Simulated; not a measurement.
Molecular dynamics of BrCl$_{2}$GaH$_{2}$

Input:

```yaml
crystal:
  periodic: [false, false, false]
  atoms:
    - { symbol: Ga, position_ang: [0.014904, -0.228876, -0.007824] }
    - { symbol: H, position_ang: [0.021984, 0.055186, 1.655844] }
    - { symbol: Cl, position_ang: [1.883202, 0.200305, -0.974989] }
    - { symbol: Cl, position_ang: [-1.884701, 0.119563, -0.946021] }
    - { symbol: Br, position_ang: [0.074491, -2.615461, 1.076764] }
    - { symbol: H, position_ang: [0.046322, -1.074418, 1.742224] }
basis:
  gaussian: { orbitals: def2-SVP }
hamiltonian:
  xc: b3lyp
md:
  timestep: 0.5
  n_steps: 200
  ensemble: nve
  temperature: 100.0
  initial_velocities: maxwell_boltzmann
  seed: 9187
```

Command:

```bash
$ dft run input.yaml --threads 2 --pin off --max-ram 3072MiB --backend cpu --events-out ev --progress --plain --runs-dir out
```

It starts at the highest image of a converged band, a first-order saddle point between two minima.

Output, in part (one step line in 3, the closing report, with atoms numbered from 0):

```
md step     0: t =     0.00 fs  T =   100.0 K  F+E_penalty+E_count = -147484.48654257 eV  E_kin = 0.051704 eV  conserved = -147484.43483857 eV  (25 SCF iters)
md step     3: t =     1.50 fs  T =    95.9 K  F+E_penalty+E_count = -147484.48442135 eV  E_kin = 0.049587 eV  conserved = -147484.43483441 eV  (24 SCF iters)
md step     6: t =     3.00 fs  T =    84.9 K  F+E_penalty+E_count = -147484.47873825 eV  E_kin = 0.043916 eV  conserved = -147484.43482227 eV  (24 SCF iters)
md step     9: t =     4.50 fs  T =    70.4 K  F+E_penalty+E_count = -147484.47122291 eV  E_kin = 0.036417 eV  conserved = -147484.43480585 eV  (24 SCF iters)
md step    12: t =     6.00 fs  T =    57.0 K  F+E_penalty+E_count = -147484.46423917 eV  E_kin = 0.029449 eV  conserved = -147484.43478976 eV  (25 SCF iters)
md step    15: t =     7.50 fs  T =    48.9 K  F+E_penalty+E_count = -147484.46006651 eV  E_kin = 0.025288 eV  conserved = -147484.43477860 eV  (24 SCF iters)
md step    18: t =     9.00 fs  T =    49.3 K  F+E_penalty+E_count = -147484.46026938 eV  E_kin = 0.025495 eV  conserved = -147484.43477446 eV  (24 SCF iters)
md step    21: t =    10.50 fs  T =    59.4 K  F+E_penalty+E_count = -147484.46548896 eV  E_kin = 0.030715 eV  conserved = -147484.43477421 eV  (24 SCF iters)
md step    24: t =    12.00 fs  T =    79.4 K  F+E_penalty+E_count = -147484.47582064 eV  E_kin = 0.041049 eV  conserved = -147484.43477202 eV  (25 SCF iters)
md step    27: t =    13.50 fs  T =   110.0 K  F+E_penalty+E_count = -147484.49164682 eV  E_kin = 0.056886 eV  conserved = -147484.43476108 eV  (24 SCF iters)
md step    30: t =    15.00 fs  T =   154.3 K  F+E_penalty+E_count = -147484.51453291 eV  E_kin = 0.079792 eV  conserved = -147484.43474077 eV  (26 SCF iters)
md step    33: t =    16.50 fs  T =   217.8 K  F+E_penalty+E_count = -147484.54733846 eV  E_kin = 0.112609 eV  conserved = -147484.43472904 eV  (29 SCF iters)
md step    36: t =    18.00 fs  T =   303.6 K  F+E_penalty+E_count = -147484.59173042 eV  E_kin = 0.156949 eV  conserved = -147484.43478187 eV  (28 SCF iters)
md step    39: t =    19.50 fs  T =   401.9 K  F+E_penalty+E_count = -147484.64266273 eV  E_kin = 0.207776 eV  conserved = -147484.43488625 eV  (29 SCF iters)
md step    42: t =    21.00 fs  T =   502.9 K  F+E_penalty+E_count = -147484.69477980 eV  E_kin = 0.260030 eV  conserved = -147484.43474978 eV  (30 SCF iters)
md step    45: t =    22.50 fs  T =   648.0 K  F+E_penalty+E_count = -147484.76973218 eV  E_kin = 0.335052 eV  conserved = -147484.43467973 eV  (29 SCF iters)
md step    48: t =    24.00 fs  T =   845.6 K  F+E_penalty+E_count = -147484.87225595 eV  E_kin = 0.437212 eV  conserved = -147484.43504399 eV  (29 SCF iters)
md step    51: t =    25.50 fs  T =  1022.5 K  F+E_penalty+E_count = -147484.96357331 eV  E_kin = 0.528679 eV  conserved = -147484.43489399 eV  (29 SCF iters)
md step    54: t =    27.00 fs  T =  1201.5 K  F+E_penalty+E_count = -147485.05601642 eV  E_kin = 0.621244 eV  conserved = -147484.43477286 eV  (29 SCF iters)
md step    57: t =    28.50 fs  T =  1400.0 K  F+E_penalty+E_count = -147485.15909937 eV  E_kin = 0.723851 eV  conserved = -147484.43524878 eV  (29 SCF iters)
md step    60: t =    30.00 fs  T =  1534.5 K  F+E_penalty+E_count = -147485.22831161 eV  E_kin = 0.793382 eV  conserved = -147484.43492994 eV  (29 SCF iters)
md step    63: t =    31.50 fs  T =  1668.4 K  F+E_penalty+E_count = -147485.29758916 eV  E_kin = 0.862620 eV  conserved = -147484.43496882 eV  (29 SCF iters)
md step    66: t =    33.00 fs  T =  1791.6 K  F+E_penalty+E_count = -147485.36160272 eV  E_kin = 0.926332 eV  conserved = -147484.43527098 eV  (29 SCF iters)
md step    69: t =    34.50 fs  T =  1849.1 K  F+E_penalty+E_count = -147485.39074805 eV  E_kin = 0.956059 eV  conserved = -147484.43468858 eV  (29 SCF iters)
md step    72: t =    36.00 fs  T =  1944.0 K  F+E_penalty+E_count = -147485.44019159 eV  E_kin = 1.005110 eV  conserved = -147484.43508133 eV  (29 SCF iters)
md step    75: t =    37.50 fs  T =  2005.2 K  F+E_penalty+E_count = -147485.47184656 eV  E_kin = 1.036784 eV  conserved = -147484.43506222 eV  (29 SCF iters)
md step    78: t =    39.00 fs  T =  2047.5 K  F+E_penalty+E_count = -147485.49332193 eV  E_kin = 1.058653 eV  conserved = -147484.43466844 eV  (29 SCF iters)
md step    81: t =    40.50 fs  T =  2126.1 K  F+E_penalty+E_count = -147485.53456564 eV  E_kin = 1.099290 eV  conserved = -147484.43527573 eV  (30 SCF iters)
md step    84: t =    42.00 fs  T =  2146.5 K  F+E_penalty+E_count = -147485.54449277 eV  E_kin = 1.109841 eV  conserved = -147484.43465204 eV  (30 SCF iters)
md step    87: t =    43.50 fs  T =  2212.8 K  F+E_penalty+E_count = -147485.57903192 eV  E_kin = 1.144084 eV  conserved = -147484.43494783 eV  (28 SCF iters)
md step    90: t =    45.00 fs  T =  2270.6 K  F+E_penalty+E_count = -147485.60915106 eV  E_kin = 1.173994 eV  conserved = -147484.43515694 eV  (28 SCF iters)
md step    93: t =    46.50 fs  T =  2295.1 K  F+E_penalty+E_count = -147485.62123674 eV  E_kin = 1.186651 eV  conserved = -147484.43458532 eV  (29 SCF iters)
md step    96: t =    48.00 fs  T =  2365.3 K  F+E_penalty+E_count = -147485.65827265 eV  E_kin = 1.222961 eV  conserved = -147484.43531142 eV  (43 SCF iters)
md step    99: t =    49.50 fs  T =  2372.7 K  F+E_penalty+E_count = -147485.66150246 eV  E_kin = 1.226787 eV  conserved = -147484.43471571 eV  (42 SCF iters)
md step   102: t =    51.00 fs  T =  2412.6 K  F+E_penalty+E_count = -147485.68232993 eV  E_kin = 1.247425 eV  conserved = -147484.43490443 eV  (41 SCF iters)
md step   105: t =    52.50 fs  T =  2450.3 K  F+E_penalty+E_count = -147485.70212977 eV  E_kin = 1.266878 eV  conserved = -147484.43525164 eV  (41 SCF iters)
md step   108: t =    54.00 fs  T =  2437.1 K  F+E_penalty+E_count = -147485.69463782 eV  E_kin = 1.260062 eV  conserved = -147484.43457547 eV  (40 SCF iters)
md step   111: t =    55.50 fs  T =  2467.9 K  F+E_penalty+E_count = -147485.71134247 eV  E_kin = 1.276007 eV  conserved = -147484.43533511 eV  (40 SCF iters)
md step   114: t =    57.00 fs  T =  2432.3 K  F+E_penalty+E_count = -147485.69236702 eV  E_kin = 1.257584 eV  conserved = -147484.43478325 eV  (40 SCF iters)
md step   117: t =    58.50 fs  T =  2416.2 K  F+E_penalty+E_count = -147485.68412194 eV  E_kin = 1.249261 eV  conserved = -147484.43486092 eV  (41 SCF iters)
md step   120: t =    60.00 fs  T =  2405.8 K  F+E_penalty+E_count = -147485.67920744 eV  E_kin = 1.243907 eV  conserved = -147484.43530059 eV  (39 SCF iters)
md step   123: t =    61.50 fs  T =  2337.5 K  F+E_penalty+E_count = -147485.64314129 eV  E_kin = 1.208585 eV  conserved = -147484.43455646 eV  (40 SCF iters)
md step   126: t =    63.00 fs  T =  2318.1 K  F+E_penalty+E_count = -147485.63384364 eV  E_kin = 1.198542 eV  conserved = -147484.43530174 eV  (30 SCF iters)
md step   129: t =    64.50 fs  T =  2242.3 K  F+E_penalty+E_count = -147485.59414259 eV  E_kin = 1.159340 eV  conserved = -147484.43480264 eV  (24 SCF iters)
md step   132: t =    66.00 fs  T =  2186.4 K  F+E_penalty+E_count = -147485.56523949 eV  E_kin = 1.130470 eV  conserved = -147484.43476917 eV  (23 SCF iters)
md step   135: t =    67.50 fs  T =  2158.0 K  F+E_penalty+E_count = -147485.55103411 eV  E_kin = 1.115758 eV  conserved = -147484.43527597 eV  (30 SCF iters)
md step   138: t =    69.00 fs  T =  2081.6 K  F+E_penalty+E_count = -147485.51076988 eV  E_kin = 1.076269 eV  conserved = -147484.43450127 eV  (24 SCF iters)
md step   141: t =    70.50 fs  T =  2070.6 K  F+E_penalty+E_count = -147485.50577534 eV  E_kin = 1.070563 eV  conserved = -147484.43521205 eV  (23 SCF iters)
md step   144: t =    72.00 fs  T =  2025.7 K  F+E_penalty+E_count = -147485.48216244 eV  E_kin = 1.047367 eV  conserved = -147484.43479547 eV  (35 SCF iters)
md step   147: t =    73.50 fs  T =  2007.6 K  F+E_penalty+E_count = -147485.47268056 eV  E_kin = 1.038005 eV  conserved = -147484.43467563 eV  (35 SCF iters)
md step   150: t =    75.00 fs  T =  2038.3 K  F+E_penalty+E_count = -147485.48913837 eV  E_kin = 1.053884 eV  conserved = -147484.43525425 eV  (35 SCF iters)
md step   153: t =    76.50 fs  T =  2027.3 K  F+E_penalty+E_count = -147485.48268783 eV  E_kin = 1.048186 eV  conserved = -147484.43450227 eV  (36 SCF iters)
md step   156: t =    78.00 fs  T =  2083.8 K  F+E_penalty+E_count = -147485.51259120 eV  E_kin = 1.077415 eV  conserved = -147484.43517631 eV  (35 SCF iters)
md step   159: t =    79.50 fs  T =  2112.2 K  F+E_penalty+E_count = -147485.52697042 eV  E_kin = 1.092099 eV  conserved = -147484.43487094 eV  (36 SCF iters)
md step   162: t =    81.00 fs  T =  2151.6 K  F+E_penalty+E_count = -147485.54714671 eV  E_kin = 1.112470 eV  conserved = -147484.43467704 eV  (37 SCF iters)
md step   165: t =    82.50 fs  T =  2235.9 K  F+E_penalty+E_count = -147485.59134606 eV  E_kin = 1.156039 eV  conserved = -147484.43530683 eV  (37 SCF iters)
md step   168: t =    84.00 fs  T =  2262.7 K  F+E_penalty+E_count = -147485.60451787 eV  E_kin = 1.169927 eV  conserved = -147484.43459050 eV  (37 SCF iters)
md step   171: t =    85.50 fs  T =  2337.3 K  F+E_penalty+E_count = -147485.64365511 eV  E_kin = 1.208471 eV  conserved = -147484.43518460 eV  (37 SCF iters)
md step   174: t =    87.00 fs  T =  2375.5 K  F+E_penalty+E_count = -147485.66322042 eV  E_kin = 1.228245 eV  conserved = -147484.43497546 eV  (40 SCF iters)
md step   177: t =    88.50 fs  T =  2400.8 K  F+E_penalty+E_count = -147485.67597731 eV  E_kin = 1.241291 eV  conserved = -147484.43468663 eV  (40 SCF iters)
md step   180: t =    90.00 fs  T =  2464.5 K  F+E_penalty+E_count = -147485.70957750 eV  E_kin = 1.274250 eV  conserved = -147484.43532793 eV  (40 SCF iters)
md step   183: t =    91.50 fs  T =  2461.8 K  F+E_penalty+E_count = -147485.70748349 eV  E_kin = 1.272832 eV  conserved = -147484.43465132 eV  (30 SCF iters)
md step   186: t =    93.00 fs  T =  2495.2 K  F+E_penalty+E_count = -147485.72527305 eV  E_kin = 1.290139 eV  conserved = -147484.43513455 eV  (30 SCF iters)
md step   189: t =    94.50 fs  T =  2498.2 K  F+E_penalty+E_count = -147485.72667951 eV  E_kin = 1.291653 eV  conserved = -147484.43502696 eV  (30 SCF iters)
md step   192: t =    96.00 fs  T =  2478.4 K  F+E_penalty+E_count = -147485.71610106 eV  E_kin = 1.281449 eV  conserved = -147484.43465216 eV  (23 SCF iters)
md step   195: t =    97.50 fs  T =  2503.3 K  F+E_penalty+E_count = -147485.72958627 eV  E_kin = 1.294290 eV  conserved = -147484.43529658 eV  (30 SCF iters)
md step   198: t =    99.00 fs  T =  2465.6 K  F+E_penalty+E_count = -147485.70951177 eV  E_kin = 1.274821 eV  conserved = -147484.43469120 eV  (24 SCF iters)
md step   200: t =   100.00 fs  T =  2454.3 K  F+E_penalty+E_count = -147485.70367088 eV  E_kin = 1.268955 eV  conserved = -147484.43471614 eV  (26 SCF iters)
Total energy: -147485.70399581 eV, -5419.9996524452 hartree
Atom 0 at     0.072915    -0.688578    -0.333838 Å, force    -0.710457    -0.730721     1.027399 eV/Å
Atom 1 at    -0.009649     4.992534     4.135329 Å, force     0.084162    -0.600981    -0.817246 eV/Å
Atom 2 at     1.770192     0.440175    -0.737279 Å, force     1.053601     0.425033    -0.357285 eV/Å
Atom 3 at    -1.788987     0.258463    -0.685162 Å, force    -0.470290     0.109362    -0.273675 eV/Å
Atom 4 at     0.033417    -2.526670     1.071142 Å, force     0.127170     0.196183    -0.396426 eV/Å
Atom 5 at    -0.070464     5.426344     4.724683 Å, force    -0.084187     0.601124     0.817233 eV/Å
Dipole moment:     0.078887    -0.088904    -0.117822 e Å
```

All steps were run. The conserved energy stayed within 0.087 meV per atom of its start (net change 0.021 meV per atom), so the integration is sound. The kinetic energy rose, since the run started high on the potential surface and went downhill. It ends in pieces (BrCl2Ga + H2), so much of that is their flight and rotation, not heat. A run of 0.1 ps of so small a system gives no equilibrium averages. The orbitals stay closed-shell, which can raise the energy where a bond breaks towards radicals; this wasn't checked here.

Between its relaxed ends the band would form Ga1–Br5, H2–H6 and break Ga1–H2, Br5–H6. These pairs go: Ga1–Br5 2.62 → 2.31 Å, H2–H6 1.13 → 0.73 Å, Ga1–H2 1.69 → 7.23 Å, Br5–H6 1.68 → 8.75 Å. In the last frame they stand as after the step (other bonds may differ from the relaxed reactants and products). It ends as BrCl2Ga + H2. Pairs count as bonded within 1.25 times the sum of covalent radii (0.12 Å more for H–H).

Last frame:

```xyz
6
Properties=species:S:1:pos:R:3
Ga 0.073 -0.689 -0.334
H -0.010 4.992 4.135
Cl 1.770 0.440 -0.737
Cl -1.789 0.259 -0.685
Br 0.033 -2.527 1.071
H -0.070 5.426 4.725
```

The run took 14 min on 2 threads of Arm Neoverse V1, with other jobs on the host, peak memory 0.29 GiB.
